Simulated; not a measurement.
Fm, 100 electrons, occupied as [Rn] 5f12 7s2. Calculated with a radial shooting solver on a logarithmic mesh with Libxc functionals: scalar-relativistic Kohn-Sham, LDA (Slater exchange, VWN5 correlation), spin-polarised, spherical densities, finite nucleus; open shells are filled with parallel spins first (spin-orbit coupling, left out, can overturn this in heavy ions); Fermi nuclear charge, rms radius 5.89 fm (estimated from 0.836 A^(1/3) + 0.57 fm); hard spherical wall at 15 bohr.

Unscreened Slater integrals over Kohn-Sham orbitals (eV). They are taken over the spin-up orbitals. Empty in this configuration: 7p.

\begin{tabular}{lr}
integral & value \\ \hline
F0(7s,7s) & 6.4957 \\
F0(7s,5f) & 8.3318 \\
G3(7s,5f) & 0.40630 \\
F0(7s,6p) & 8.1004 \\
G1(7s,6p) & 0.78194 \\
F0(7s,7p) & 4.8716 \\
G1(7s,7p) & 2.3798 \\
F0(5f,5f) & 22.407 \\
F2(5f,5f) & 10.933 \\
F4(5f,5f) & 7.0944 \\
F6(5f,5f) & 5.1957 \\
F0(5f,6p) & 17.377 \\
F2(5f,6p) & 7.4473 \\
G2(5f,6p) & 4.8310 \\
G4(5f,6p) & 3.5393 \\
F0(5f,7p) & 5.4142 \\
F2(5f,7p) & 0.58383 \\
G2(5f,7p) & 0.13943 \\
G4(5f,7p) & 0.12085 \\
F0(6p,6p) & 15.270 \\
F2(6p,6p) & 8.2853 \\
F0(6p,7p) & 5.3344 \\
F2(6p,7p) & 0.88556 \\
G0(6p,7p) & 0.13808 \\
G2(6p,7p) & 0.18322 \\
F0(7p,7p) & 4.1515 \\
F2(7p,7p) & 2.2259 \\
\end{tabular}

Derived for the open shells (J is the average intra-shell exchange parameter used in DFT+U). 5f: F4/F2 = 0.649, F6/F2 = 0.475, J = (286 F2 + 195 F4 + 250 F6)/6435 = 0.9028 eV.

The run behind this took 0.39 s on one thread (processor not recorded).
